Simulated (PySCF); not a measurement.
Magnetic susceptibility: `C#CC#[C][GeH2][Br]`, C4H3BrGe

Molfile (atoms numbered from 1):
```
C4H3BrGe
     RDKit          3D

  9  8  0  0  0  0  0  0  0  0999 V2000
    3.3497    0.2094   -0.6924 C   0  0  0  0  0  0  0  0  0  0  0  0
    2.1708    0.1059   -0.4652 C   0  0  0  0  0  0  0  0  0  0  0  0
    0.8431   -0.0083   -0.2068 C   0  0  0  0  0  0  0  0  0  0  0  0
   -0.3466   -0.1255    0.0087 C   0  0  0  0  0  0  0  0  0  0  0  0
   -2.1903   -0.2443    0.4100 Ge  0  0  0  0  0  4  0  0  0  0  0  0
   -2.6190    1.2095    2.1065 Br  0  0  0  0  0  0  0  0  0  0  0  0
    4.3757    0.2995   -0.8900 H   0  0  0  0  0  0  0  0  0  0  0  0
   -3.0246    0.1824   -0.7674 H   0  0  0  0  0  0  0  0  0  0  0  0
   -2.5452   -1.6227    0.8987 H   0  0  0  0  0  0  0  0  0  0  0  0
  1  2  3  0
  2  3  1  0
  3  4  3  0
  4  5  1  0
  5  6  1  0
  1  7  1  0
  5  8  1  0
  5  9  1  0
M  END
```

Computed with PySCF, GIAO HF/pcSseg-1 magnetisability, rotational g tensor and spin-rotation constants, non-relativistic, gas phase. Geometry: GFN2-xTB.

The calculation is non-relativistic, which matters for the atoms heavier than Zn.

**Question.** How diamagnetic is it, and how anisotropic?

**Answer.** Isotropic -1555 × 10⁻³⁰ J/T², or -93.7 × 10⁻⁶ cm³/mol; principal values -1661, -1529, -1476 × 10⁻³⁰ J/T², anisotropy 165 × 10⁻³⁰ J/T² (root of half the summed squared differences of the principal values). The susceptibility is in cgs units.

**Question.** Split it along the inertial axes a, b, c into diamagnetic and paramagnetic parts about the centre of mass, with the quadrupole moment.

**Answer.** 
| axis | χ (10⁻⁶ cm³/mol) | diamagnetic (10⁻⁶ cm³/mol) | paramagnetic (10⁻⁶ cm³/mol) | summed x² of all electrons (Å²) | quadrupole Θ (D Å) |
| --- | --- | --- | --- | --- | --- |
| a | -99.6 | -426.6 | 327.0 | 440.1 | +11.68 |
| b | -92.5 | -1934.9 | 1842.4 | 84.6 | -3.24 |
| c | -88.9 | -2225.7 | 2136.8 | 16.0 | -8.44 |

Anisotropies 2χaa − χbb − χcc = -17.8 and 2χbb − χaa − χcc = +3.6 × 10⁻⁶ cm³/mol. Θ is traceless in Buckingham's convention.

**Question.** And the rotational g tensor?

**Answer.** 
| axis | rotational constant (GHz) | g | nuclear part | electronic part |
| --- | --- | --- | --- | --- |
| a | 3.2377 | -0.0100 | 0.4874 | -0.4974 |
| b | 0.5920 | -0.0014 | 0.5110 | -0.5124 |
| c | 0.5036 | -0.0013 | 0.5043 | -0.5056 |

Asymmetric top; isotopes 79Br, 12C, 74Ge, 1H; no vibrational averaging.

Run time: the PySCF run behind this (9 atoms in its input) needed 16 s (wall time) on one thread of Arm Neoverse V1, with a peak memory of 0.8 GiB. The host was shared with other jobs.
